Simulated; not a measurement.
The numbers below are computed, except where a source is named.
Species: Tb15+. Configuration: [Kr] 4d10 4f4 (the NIST ground configuration).

Level of theory: Dirac Kohn-Sham, PBE, spin-unpolarised, spherical densities, finite nucleus; open shells fill j = l - 1/2 first; Fermi nuclear charge, rms radius 5.06 fm (a radial shooting solver on a logarithmic mesh with Libxc functionals).

Energy parts (hartree):
part                       energy
total                 -11646.0309
kinetic                12740.4389
electron-nucleus      -28065.5518
Hartree                 3924.8456
exchange-correlation    -245.7636

Orbitals (lengths in bohr, moments of r in powers of bohr; <r^-3> diverges for s and p1/2):
orbital  occ.  eigenvalue (hartree)      <r>      <r^4>  <r^-3>      <r^2>
1s1/2       2             -1915.380  0.02151  1.064e-06       -  0.0006317
2s1/2       2             -327.2455  0.09096  0.0001676       -   0.009830
2p1/2       2             -311.5936  0.07589  0.0001034       -   0.007125
2p3/2       4             -284.1557  0.08284  0.0001370   10440   0.008355
3s1/2       2             -81.83345   0.2388   0.006446       -    0.06530
3p1/2       2             -75.02457   0.2285   0.005838       -    0.06071
3p3/2       4             -69.35411   0.2416   0.007199    2233    0.06768
3d3/2       4             -57.61625   0.2139   0.005166   376.3    0.05384
3d5/2       6             -56.37967   0.2180   0.005511   333.2    0.05578
4s1/2       2             -25.29954   0.5325     0.1464       -     0.3195
4p1/2       2             -22.60118   0.5408     0.1616       -     0.3319
4p3/2       4             -21.27233   0.5676     0.1949   526.9     0.3651
4d3/2       4             -16.79143   0.5873     0.2433   78.50     0.3967
4d5/2       6             -16.53891   0.5958     0.2568   68.83     0.4079
4f5/2       4             -11.07813   0.6333     0.3952   13.01     0.4715
4f7/2       0             -11.03157   0.6371     0.4035   12.66     0.4769

The highest occupied level is 4f5/2 at -301.45 eV. Summed over all electrons, <r^2> = 9.825 bohr^2, which gives a Langevin (diamagnetic) susceptibility term of -7.78 x 10^-6 cm^3/mol. For comparison, the ionisation energy in NIST's Atomic Spectra Database is 325 eV (theoretical). In exact Kohn-Sham theory the highest level is minus the ionisation energy, but local and semilocal functionals leave it too shallow, through self-interaction and a potential that decays too fast; potentials with the right tail come closer. The electron density at the nucleus is 6.862e+05 e/bohr^3.

Beside tabulated values, note that spin-unpolarised runs miss the spin-polarisation part of the exchange energy of open shells.

The run behind this took 0.13 s (wall time) on one thread (processor not recorded).
